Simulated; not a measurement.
C14H18F6MnO6⁺, that is Mn(dme)(tfac)2 with one electron fewer. The state is a quintet with charge 1. Geometry PBE-D4/def2-SVP, that of the neutral sextet.

```tsv
atom	x (Å)	y (Å)	z (Å)
Mn1	0.302	0.344	0.248
O2	1.705	2.083	0.722
C3	2.485	2.109	1.916
C4	2.418	2.409	-0.481
C5	3.145	1.176	-1.011
O6	2.229	0.084	-1.094
C7	1.951	-0.400	-2.412
H8	2.791	3.152	2.153
H9	3.393	1.471	1.837
H10	1.849	1.699	2.720
H11	1.643	2.733	-1.203
H12	3.128	3.246	-0.296
H13	3.595	1.402	-2.001
H14	3.972	0.875	-0.329
H15	2.885	-0.753	-2.901
H16	1.457	0.376	-3.033
H17	1.255	-1.251	-2.286
O18	-1.710	0.505	0.852
C19	-2.706	0.517	0.064
C20	-4.000	-0.067	0.583
C21	-2.659	1.004	-1.281
C22	-1.483	1.454	-1.889
C23	-1.542	1.983	-3.333
F24	-1.102	3.261	-3.382
F25	-2.780	1.952	-3.872
F26	-0.730	1.249	-4.138
O27	-0.305	1.490	-1.397
H28	-4.102	0.144	1.664
H29	-3.943	-1.171	0.464
H30	-4.890	0.293	0.033
H31	-3.584	1.012	-1.870
O32	0.845	-0.469	2.087
C33	0.346	-1.532	2.586
C34	0.458	-1.684	4.087
C35	-0.312	-2.550	1.839
C36	-0.501	-2.507	0.447
C37	-1.330	-3.627	-0.214
F38	-2.544	-3.136	-0.579
F39	-1.551	-4.686	0.598
F40	-0.724	-4.080	-1.329
O41	-0.115	-1.618	-0.375
H42	-0.166	-0.905	4.573
H43	1.504	-1.495	4.401
H44	0.136	-2.678	4.450
H45	-0.710	-3.415	2.381
```

Single mean-field runs in def2-TZVP are fitted with def2-universal-jkfit. At LDA (SPW92)/def2-TZVP, PBE-D4/def2-TZVP, r2SCAN-D4/def2-TZVP, B97M-V/def2-TZVP and others the charge 1 quintet is spin-contaminated (final ⟨S²⟩ up to 6.30, 6.00 for a pure state).

Estimate the α-spin orbital energies around the gap (eV) with LDA (SPW92)/def2-TZVP, PBE-D4/def2-TZVP, r2SCAN-D4/def2-TZVP, B97M-V/def2-TZVP, PBE0-D4/def2-TZVP.


```tsv
orbital	LDA (SPW92)/def2-TZVP	PBE-D4/def2-TZVP	r2SCAN-D4/def2-TZVP	B97M-V/def2-TZVP	PBE0-D4/def2-TZVP
HOMO−9	-11.55	-11.44	-12.11	-12.29	-13.73
HOMO−8	-11.40	-11.30	-11.85	-12.03	-13.28
HOMO−7	-11.26	-11.17	-11.68	-11.88	-13.13
HOMO−6	-10.94	-10.77	-11.17	-11.33	-12.46
HOMO−5	-10.83	-10.64	-11.03	-11.19	-12.32
HOMO−4	-10.58	-10.48	-10.90	-11.07	-12.22
HOMO−3	-10.20	-10.04	-10.34	-10.51	-11.55
HOMO−2	-10.08	-9.87	-10.14	-10.23	-11.24
HOMO−1	-9.76	-9.58	-9.88	-9.92	-10.84
HOMO	-9.37	-9.24	-9.68	-9.81	-10.80
LUMO	-9.13	-8.92	-9.26	-9.40	-8.97
LUMO+1	-6.75	-6.48	-6.40	-6.32	-5.68
LUMO+2	-6.65	-6.39	-6.32	-6.24	-5.59
LUMO+3	-3.98	-3.69	-3.34	-3.65	-2.81
LUMO+4	-3.58	-3.29	-2.98	-2.92	-2.15
LUMO+5	-3.58	-3.28	-2.97	-2.89	-2.14
β HOMO	-10.03	-9.79	-10.03	-10.06	-10.92
β LUMO	-8.03	-7.59	-7.09	-7.00	-6.15
```

Run times: 5 timed runs behind this (inputs of 45 atoms) needed 9 to 22 s of wall time each (median 14 s), on one NVIDIA H100 GPU, with 2 threads of AMD EPYC 7R13. Of these: PBE-D4/def2-TZVP single point, 9.5 s; r2SCAN-D4/def2-TZVP single point, 14 s; PBE0-D4/def2-TZVP single point, 17 s; B97M-V/def2-TZVP single point, 22 s. Launch command: `dft run in.yaml --threads 2 --pin off --events-out ev --progress --plain --max-ram 31744MiB --backend cuda --devices 0, --max-vram 18GiB`. This isn't a like-for-like benchmark. The hosts and some GPUs were shared with other jobs. The program was a development build.
